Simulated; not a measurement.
Consider the formal exchange of groups at the Sn–N bond: `[CH3][Sn]([NH2])([F])[F]` + CH₄ → `[CH3][Sn]([CH3])([F])[F]` + NH₃.

Isolated molecules relaxed with PBE0-D4/def2-TZVP; ΔE leaves out vibrations. CBS: MP2 limit from def2 TZ/QZ plus the TZ coupled-cluster correction, frozen cores. This one scheme is used for every species. DFT in def2-TZVPP. Elements past krypton have def2 core potentials. For Sn outer-core shells are correlated without core-valence functions, which leaves a few kJ/mol of doubt a bond. Each species was taken in one conformer, which may not be the lowest.

`[CH3][Sn]([NH2])([F])[F]`:

Z-matrix (Å, degrees):
```
C
Sn 1 2.106
H 1 1.089 2 108.4
H 1 1.089 2 109.3 3 -119.8
H 1 1.089 2 109.2 3 119.9
N 2 2.001 1 121.4 3 179.5
F 2 1.918 1 108.7 3 -58.9
F 2 1.921 1 107.8 3 55.3
H 6 1.013 2 112.1 1 -110.9
H 6 1.014 2 111.0 1 128.7
```

CH₄:

Z-matrix (Å, degrees):
```
C
H 1 1.090
H 1 1.090 2 109.5
H 1 1.090 2 109.5 3 -120.0
H 1 1.090 2 109.5 3 120.0
```

`[CH3][Sn]([CH3])([F])[F]`:

```xyz
11

C    -0.237   -0.721    1.778
Sn    0.530    0.144    0.008
C    -0.520    0.515   -1.789
F     1.308    1.823    0.529
F     2.066   -0.905   -0.477
H    -1.051   -0.111    2.169
H    -0.598   -1.729    1.574
H     0.572   -0.763    2.506
H     0.177    0.967   -2.495
H    -1.346    1.200   -1.603
H    -0.900   -0.420   -2.198
```

NH₃:

Cartesian coordinates in Å:
```
N 0.119 -0.185 -0.177
H 0.638 0.684 -0.135
H -0.826 0.048 -0.456
H 0.069 -0.547 0.767
```

```tsv
level	ΔE (kJ/mol)
LDA (SPW92)	12.8
r2SCANh-D4	16.1
MP2/def2-SVP	23.9
MP2/def2-TZVPP	14.2
```

(1) What does CCSD(T)/CBS give? (Best estimate.)

(2) What do rigid-rotor, harmonic-oscillator terms from PBE0-D4/def2-TZVP frequencies (298.15 K, 1 bar) make of the CCSD(T)/CBS value? (An estimate is asked.)

Largest T1 diagnostic among the species: 0.013.

Answers

(1) Computed: +13.0 kJ/mol. The listed levels differ from it by -0.2, 3.1, 10.9, 1.2 kJ/mol.

(2) The program gave: ΔZPE = +1.4 kJ/mol, ΔH = +14.6 kJ/mol, ΔS = 1 J/(mol·K), ΔG = +14.4 kJ/mol. Modes under 50 cm⁻¹ make the entropy rough.

In def2-TZVPP, CCSD(T) changes the Hartree–Fock value by −5.9 kJ/mol (the triples alone add +0.4 kJ/mol) and MP2 changes it by −5.9 kJ/mol. Leaving LDA and LC-ωPBE aside and taking each functional with its dispersion term where it has one, the values, not all of them listed here, spread over 6.7 kJ/mol, from PBE0-D4 to B97M-V. At CCSD(T), def2-SVP lies +8.6 kJ/mol from the extrapolated value and def2-TZVPP +1.3 kJ/mol.

CCSD(T)/CBS has its own doubt, a few kJ/mol and more with outer-core shells, so smaller differences from it don't rank the levels.

Wall-clock times of runs on species here (4 to 11 atoms): PBE0-D4/def2-TZVPP single point (4 runs), 0.25 to 2.7 s each; LC-wPBE/def2-TZVPP single point (2 runs), 0.75 to 0.95 s each; B97M-V/def2-TZVPP single point (4 runs), 1 to 7 s each; CCSD(T)/def2-SVP single point (4 runs), 0.2 to 9 s each; PBE0-D4/def2-TZVP vibrational analysis (4 runs), 1.7 s to 2.6 min each; CCSD(T)/def2-TZVPP single point (4 runs), 0.55 s to 4.4 min each. They ran on 2 to 4 threads of AMD EPYC 7R13 or AMD EPYC 9R45 (where recorded). Some hosts were shared, so the times are rough. The program was a development build.
